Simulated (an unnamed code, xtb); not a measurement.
One start, two levels: C2H8AlN (intended: SMILES NC[CH2][AlH2]), H7 moved onto N1. Bonds lost and formed are counted against the intended structure, not against this start.

```xyz
12

N     -0.5436    -1.1296     1.4967
C      0.0170     0.0432     0.8292
C     -0.1501    -0.0498    -0.6903
Al     0.6166     1.5564    -1.6053
H     -0.0639    -1.9858     1.1347
H     -1.5578    -1.2054     1.2513
H     -0.4105    -0.6785     2.4578
H      1.0963     0.1217     1.0846
H      0.3730    -0.9500    -1.0771
H     -1.2274    -0.1146    -0.9522
H      1.8000     1.3823    -2.6630
H      0.0504     3.0102    -1.2662
```
Charge 0, spin multiplicity 1.

With GFN2-xTB in xtb the first stationary point (minimum) lies 327.0 kJ/mol below the start; it rearranges (lost N1–C2, C2–H7, C3–Al4; formed N1–Al4, N1–H7, C2–Al4); point group C1.

Q: What does PBE0/def2-TZVP, restricted (unnamed code) give from the same start?

A: A different structure: the first stationary point (minimum) lies 183.3 kJ/mol below the start; it rearranges (lost C2–H7; formed N1–H7, C2–Al4); point group C1.
Bond lengths (Å): N1–C2 1.496, N1–H5 1.027, N1–H6 1.035, N1–H7 1.017, C2–C3 1.530, C2–Al4 2.013, C2–H8 1.089, C3–Al4 1.972, C3–H9 1.090, C3–H10 1.095, Al4–H11 1.587, Al4–H12 1.633; angles (°): C2–N1–H5 114.0, C2–N1–H6 105.6, C2–N1–H7 111.5, H5–N1–H6 108.8, H5–N1–H7 109.4, H6–N1–H7 107.3, N1–C2–C3 107.7, N1–C2–Al4 105.8, N1–C2–H8 108.4, C3–C2–Al4 66.0, C3–C2–H8 119.1, Al4–C2–H8 140.8, C2–C3–Al4 68.9, C2–C3–H9 110.9 (the first ones only). PBE0: Another start of this set ends 188.9 kJ/mol lower at this level (AlH4N + C2H4, closest contact C···Al 2.62 Å; Cs). Bonds are judged by distance (1.2 times the sum of covalent radii, 1.32 for bridging hydrogen, 1.5 where pieces are held stiffly; atoms across a flat four-ring of two O, N, S or halogen bridges, and doubly bridged s-block atoms, are not joined).
